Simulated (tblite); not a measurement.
Compound: C4H3FSe2 (charge +1 and doublet state).
Bonds: F1–C2, C2–C3 (double), C3–Se4, Se4–C5, C5–C6 (double), C6–Se7, C2–Se7. Hydrogens: H8 on C3; H9 on C5; H10 on C6.
Bond orders are those of one Lewis drawing.

Computed with GFN2-xTB (tblite), gas phase: L-BFGS steps from a force-field or distance-geometry start until the largest atomic force falls under 0.01 eV/Å.

Geometry at step 0:
```
atom  x, y, z in Å
F1      2.0608    1.4965    1.1236
C2      1.2098    0.8864    0.2418
C3      1.4370   -0.4000   -0.0844
Se4     0.1563   -1.3387   -1.1992
C5     -1.2603   -0.8811    0.0450
C6     -1.4779    0.3979    0.3730
Se7    -0.3691    1.8084   -0.3607
H8      2.2744   -0.9321    0.3396
H9     -1.8133   -1.6725    0.5292
H10    -2.2088    0.6398    1.1436
```

Problem. Give the atomic forces at this geometry.

Solution. 
| atom | Fx (eV/Å) | Fy (eV/Å) | Fz (eV/Å) |
| --- | --- | --- | --- |
| F1 | -1.277 | -0.364 | -1.355 |
| C2 | 0.902 | -0.296 | 0.770 |
| C3 | -0.763 | 0.393 | -0.418 |
| Se4 | 0.366 | -0.341 | 1.281 |
| C5 | 0.275 | 0.728 | -0.218 |
| C6 | 0.381 | -0.460 | -0.158 |
| Se7 | -0.048 | 0.340 | 1.120 |
| H8 | 0.132 | -0.106 | -0.285 |
| H9 | -0.034 | -0.165 | -0.331 |
| H10 | 0.064 | 0.271 | -0.406 |

The largest, 1.90 eV/Å, acts on F1; the rms over all components is 0.600 eV/Å. The forces sum to zero within rounding, as they must for an isolated molecule in no field.

Problem. Give the force on F1 in Eh/bohr and in nN.

Solution. 1.897 eV/Å ÷ 51.422 = 0.03689 Eh/bohr, and 1.897 eV/Å × 1.602 = 3.04 nN.

Problem. How far is this geometry from the end of the optimisation?

Solution. 1.027 eV above it, and 0.634 Å rms away after alignment. The bonds farthest from their final lengths, with half the difference of the two atoms' forces along the bond (positive lengthens):

| bond | now (Å) | final (Å) | force along bond (eV/Å) |
| --- | --- | --- | --- |
| C3–Se4 | 1.940 | 1.856 | -0.68 |
| Se4–C5 | 1.940 | 1.866 | -0.32 |
| C6–Se7 | 1.938 | 1.872 | -0.07 |
| F1–C2 | 1.369 | 1.326 | -1.38 |
| C2–Se7 | 1.925 | 1.884 | +0.49 |
| C3–H8 | 1.079 | 1.085 | +0.50 |

The angle farthest from its final value is C3–Se4–C5, 90.0° against 101.4°.

Of the 5 listed bonds off by 0.010 Å or more, this force points towards the final length in 4.

The cost below is that of the whole relaxation. Hardware: one thread of an Arm Neoverse V2, no GPU (shared host). Cost: 0.19 s wall.
